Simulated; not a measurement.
Input (RI-MP2/def2-TZVPP):
A basis named .json is the Basis Set Exchange file of that set.

Input:
```yaml
crystal:
  periodic: [false, false, false]
  atoms:
    - {symbol: Au, position_ang: [-0.00000000, -0.00000000, -0.02298669]}
    - {symbol: Cl, position_ang: [0.00000000, 0.00000000, 2.22759416]}
    - {symbol: O, position_ang: [-0.00000000, -0.00000000, -3.05909148]}
    - {symbol: C, position_ang: [-0.00000000, -0.00000000, -1.93007001]}
basis:
  gaussian:
    orbitals: def2-TZVPP
    fitting: {mean_field: def2-universal-jkfit, correlation: def2-TZVPP-RIFIT.json}
magnetization: {spin_polarized: false}
correlation: {method: mp2, electrons: outside_noble_gas}
```

Output:

```
Functional definition: HF
integrals: 0.11 GiB planned
527 factors; integrals over basis functions are off by at most 1.4e0 eV
459 factors; integrals over basis functions are off by at most 7.9e-1 eV
mean field: 0.46 GiB planned
mean field evaluation 1: about -19240.0434 eV, gradient 3.4e1 eV
mean field evaluation 2: about -19241.3087 eV, gradient 2.9e1 eV
mean field evaluation 4: about -19242.6339 eV, gradient 1.3e0 eV
mean field evaluation 8: about -19242.6385 eV, gradient 1.9e-6 eV
mean field -19242.63846028 eV, -707.1539202864 hartree, gradient 1.9e-6 eV, S^2 0.000000; 0 other end points of the search recorded, 0 dependent functions left out
11 core orbitals not correlated
reference -19242.63846028 eV, -707.1539202864 hartree; 14, 14 occupied and 135, 135 virtual orbitals, 459 factors
second order -26.43181725 eV of doubles, -0.00000000 eV of singles
Total energy: -19269.07027753 eV, -708.1252716541 hartree
```
